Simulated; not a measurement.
PBE against PBE0 for CH6GaN, multiplicity 1. Each level is taken at its own relaxed geometries (where no basis is named, def2-TZVP; correlated levels with the program's default frozen cores; DFT functionals carry a dispersion term only where D3 is named).

The structure compared is the lowest at PBE0 among those that both levels reach and that pass the checks made (modes over 15 cm⁻¹, clear bonding, no singlet with degenerate open orbitals and, where defined, T1 under 0.022 for singlets or 0.03 for open shells and <S²> within 0.1 of the pure value). Its geometry at PBE0:

```xyz
9

Ga    -0.1758     0.7215     0.0360
C      1.4425    -0.3869     0.1109
N     -1.7816    -0.1062    -0.1802
H     -0.2343     2.2835     0.1453
H      2.1355    -0.1043    -0.6853
H      1.2117    -1.4482     0.0073
H      1.9635    -0.2373     1.0597
H     -2.6610     0.3794    -0.2287
H     -1.9006    -1.1015    -0.2651
```
Charge 0, spin multiplicity 1.

```
quantity                                                   PBE   PBE0    MP2  PBE − PBE0
-------------------------------------------------------  -----  -----  -----  ----------
C[NH][GaH2] (Cs) above [CH3][GaH][NH2] (Cs) (kcal/mol)    16.0   16.4   18.4        -0.5
N[CH2][GaH2] (C1) above [CH3][GaH][NH2] (Cs) (kcal/mol)   35.1   35.1   39.5         0.0
mean C–Ga bond (Å)                                       1.975  1.963  1.959      +0.012
mean C–H bond (Å)                                        1.099  1.092  1.091      +0.007
mean Ga–H bond (Å)                                       1.574  1.567  1.557      +0.007
mean N–Ga bond (Å)                                       1.834  1.819  1.817      +0.015
mean N–H bond (Å)                                        1.015  1.006  1.008      +0.009
highest mode (cm⁻¹)                                       3602   3719   3704        -117
harmonic zero-point energy (kcal/mol)                    41.32  42.60  43.02       -1.28
```

Energy differences are electronic, without zero-point terms. The ab initio and DFT runs are restricted. MP2 started from a stationary point reached with PBE-D3(BJ)/def2-TZVP. Only some starts were tried; other isomers or loose complexes may lie lower. Modes are matched by rank, not by symmetry. 

PBE0 is itself an approximate functional, so these are differences between two approximations. Differences are taken before rounding.
Bonds are judged by distance (1.2 times the sum of covalent radii, 1.32 for bridging hydrogen, 1.5 where pieces are held stiffly; atoms across a flat four-ring of two O, N, S or halogen bridges, and doubly bridged s-block atoms, are not joined).
